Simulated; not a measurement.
The input:
Input:
```yaml
crystal:
  periodic: [false, false, false]
  atoms:
    - {symbol: Ge, position_ang: [-0.00059285, -0.00984996, 0.71845420]}
    - {symbol: Cl, position_ang: [1.03004534, 1.30072876, -0.65763687]}
    - {symbol: Cl, position_ang: [-1.02892939, -1.28218766, -0.69474750]}
basis:
  gaussian:
    orbitals: pc-2.json
hamiltonian:
  xc: {name: SVWN5}
```
The basis file holds pc-2 in the JSON format of the Basis Set Exchange.

Problem. What does this run give for the total energy, number of basis functions?

Solution. 
```
Item                              Result
-------------------------  -------------
total energy               -2991.5092 Eh
number of basis functions            111
```
